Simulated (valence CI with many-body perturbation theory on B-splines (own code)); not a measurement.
## Ladder of approximations for Rf99+

Calculated by configuration interaction combined with many-body perturbation theory (CI+MBPT): three valence electrons over a frozen Dirac-Fock core [He], a basis of 11 s, 11 p, 9 d, 7 f, 5 g, 2 h, 1 i functions for each j, with the one-electron correlation potential Σ1 (screened to all orders), the two-electron term Σ2, the three-electron term Σ3, Breit, model QED; selected single and double excitations, second order for the rest (own B-spline code, finite nucleus).

No measured spectrum was set against this ion. As an estimate, large intervals hold to a few tenths of a per cent, small ones and those within an open d or f shell to about a per cent.

Each rung adds one term. CI alone is the Dirac-Coulomb CI over the frozen core; QED comes last and gives the full result, which names the levels. Energies are above (2s^2 2p1/2) J=1/2 on the same rung, in eV.

Levels are named by their leading jj configuration (3d3/2^4 stands for four electrons in 3d with j = 3/2), which in mixed levels can hold well under half, so a name can repeat and another be missing. Letters in brackets count levels of one name in rising energy.

```tsv
Level	CI alone	Σ1	Σ2	Σ3	Breit	QED	Full
(2s 2p1/2^2) J=1/2	486	-0.8	-0.5	-0.1	+76.0	-62.6	498
(2s^2 2p3/2) J=3/2	7714	+0.7	-0.1	-0.1	-88.5	-1.2	7625
(2s 2p1/2 2p3/2) J=3/2 [a]	8056	0.0	-0.2	-0.1	-24.1	-63.0	7968
(2s 2p1/2 2p3/2) J=5/2	8131	0.0	-0.3	-0.1	-60.0	-63.0	8008
(2s 2p1/2 2p3/2) J=3/2 [b]	8242	0.0	-0.5	-0.2	-38.7	-63.1	8140
(2s 2p1/2 2p3/2) J=1/2	8230	0.0	-0.6	-0.2	-23.1	-63.1	8143
(2p1/2^2 2p3/2) J=3/2	8726	-0.8	-1.0	-0.2	+42.7	-124.6	8643
(2s 2p3/2^2) J=5/2	15813	+0.7	-0.2	-0.1	-132.5	-63.4	15618
(2s 2p3/2^2) J=1/2	15962	+0.7	-0.3	-0.2	-98.7	-63.5	15800
(2s 2p3/2^2) J=3/2	15981	+0.7	-0.5	-0.2	-116.6	-63.5	15801
(2p1/2 2p3/2^2) J=3/2	16360	0.0	-0.7	-0.2	-53.8	-126.4	16179
(2p1/2 2p3/2^2) J=5/2	16405	0.0	-0.6	-0.2	-83.7	-126.4	16194
(2p1/2 2p3/2^2) J=1/2	16469	0.0	-0.6	-0.2	-44.2	-126.4	16298
(2p3/2^3) J=3/2	24159	+0.7	-0.5	-0.2	-139.9	-127.1	23892
(2s^2 3s) J=1/2	25098	+0.9	-0.1	-0.2	-103.3	+6.5	25002
(2s^2 3p1/2) J=1/2	25252	+0.8	-0.1	-0.2	-85.3	-12.9	25154
(2s 2p1/2 3s) J=1/2 [a]	25421	+0.2	-0.1	-0.2	-41.0	-54.7	25325
(2s 2p1/2 3s) J=3/2	25475	+0.2	-0.3	-0.2	-62.0	-54.9	25358
(2s 2p1/2 3s) J=1/2 [b]	25529	+0.2	-0.2	-0.2	-51.4	-54.9	25423
(2s 2p1/2 3p1/2) J=1/2 [a]	25547	0.0	-0.1	-0.2	-22.9	-73.8	25450
(2s 2p1/2 3p1/2) J=3/2	25603	0.0	-0.3	-0.2	-47.8	-73.7	25481
(2s 2p1/2 3p1/2) J=1/2 [b]	25683	0.0	-0.4	-0.2	-28.9	-73.6	25580
(2p1/2^2 3s) J=1/2	25988	-0.5	-0.7	-0.2	+31.8	-116.5	25901
(2p1/2^2 3p1/2) J=1/2	26100	-0.7	-0.8	-0.2	+48.5	-135.0	26012
(2s^2 3p3/2) J=3/2	27529	+1.0	-0.1	-0.2	-110.7	-11.4	27408
(2s^2 3d3/2) J=3/2	27622	+1.0	-0.1	-0.2	-116.9	-15.1	27491
(2s 2p1/2 3p3/2) J=3/2 [a]	27849	+0.2	-0.2	-0.2	-45.9	-73.1	27730
(2s 2p1/2 3p3/2) J=5/2	27908	+0.2	-0.3	-0.2	-70.1	-72.8	27765
(2s 2p1/2 3p3/2) J=3/2 [b]	27914	+0.2	-0.3	-0.2	-64.8	-73.0	27776
(2s 2p1/2 3p3/2) J=1/2	27916	+0.2	-0.4	-0.2	-61.6	-73.1	27781
(2s 2p1/2 3d3/2) J=3/2 [a]	27923	+0.2	-0.1	-0.2	-47.3	-76.7	27799
```

The middle columns are the shifts that each term adds.

(1) How does the ionisation energy move along the ladder, and which term matters most?

## Answers

(1) CI alone 43514, + Σ1 43515, + Σ2 43514, + Σ3 43514, + Breit 43394, + QED 43378 eV. The largest step is Breit, -121 eV. NIST lists 43400 ± 500 eV (theoretical).

Time and hardware: the run behind this took 94 s on one thread of Intel Xeon Platinum 8488C (Sapphire Rapids). The host was shared with other jobs, which can slow a run.
